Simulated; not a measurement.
Ba4+, 52 electrons, occupied as [Kr] 4d10 5s2 5p2 6s2 (not the ground configuration).

Calculated with a radial shooting solver on a logarithmic mesh with Libxc functionals: Dirac Kohn-Sham, LDA (Slater exchange, Perdew-Zunger correlation), spin-unpolarised, spherical densities, finite nucleus; open shells fill j = l - 1/2 first; Fermi nuclear charge, rms radius 4.8378 fm.

Energy parts (eV):
| part | energy |
|---|---|
| total | -221149.91 |
| kinetic | 236021.84 |
| electron-nucleus | -535429.58 |
| Hartree | 83430.96 |
| exchange-correlation | -5173.13 |

Orbitals (lengths in bohr, moments of r in powers of bohr; r(max) is where P^2 peaks):
| orbital | occ. | eigenvalue (eV) | <r^4> | r(max) | <r^2> |
|---|---|---|---|---|---|
| 1s1/2 | 2 | -37239.17 | 2.080e-06 | 0.01644 | 0.0008899 |
| 2s1/2 | 2 | -5928.556 | 0.0003467 | 0.09311 | 0.01417 |
| 2p1/2 | 2 | -5590.597 | 0.0002191 | 0.07108 | 0.01042 |
| 2p3/2 | 4 | -5209.327 | 0.0002689 | 0.07615 | 0.01169 |
| 3s1/2 | 2 | -1291.443 | 0.01446 | 0.2668 | 0.09758 |
| 3p1/2 | 2 | -1149.219 | 0.01356 | 0.2533 | 0.09228 |
| 3p3/2 | 4 | -1075.539 | 0.01585 | 0.2644 | 0.1000 |
| 3d3/2 | 4 | -824.9225 | 0.01240 | 0.2131 | 0.08267 |
| 3d5/2 | 6 | -809.1951 | 0.01301 | 0.2163 | 0.08489 |
| 4s1/2 | 2 | -293.4293 | 0.3819 | 0.6249 | 0.5117 |
| 4p1/2 | 2 | -241.6323 | 0.4543 | 0.6365 | 0.5504 |
| 4p3/2 | 4 | -226.0745 | 0.5289 | 0.6609 | 0.5940 |
| 4d3/2 | 4 | -141.1509 | 0.8465 | 0.6892 | 0.7219 |
| 4d5/2 | 6 | -138.4858 | 0.8878 | 0.6973 | 0.7394 |
| 5s1/2 | 2 | -78.4547 | 9.870 | 1.423 | 2.636 |
| 5p1/2 | 2 | -63.2871 | 14.42 | 1.538 | 3.161 |
| 5p3/2 | 0 | -60.4958 | 16.51 | 1.594 | 3.385 |
| 6s1/2 | 2 | -31.7581 | 156.2 | 3.014 | 10.73 |

The highest occupied level is 6s1/2 at -31.758 eV. The configuration is held as typed, so some empty levels lie below it. The density falls to 0.001 e/bohr^3 at r = 4.51 bohr.

The calculation behind this needed 0.11 s on one thread (processor not recorded).
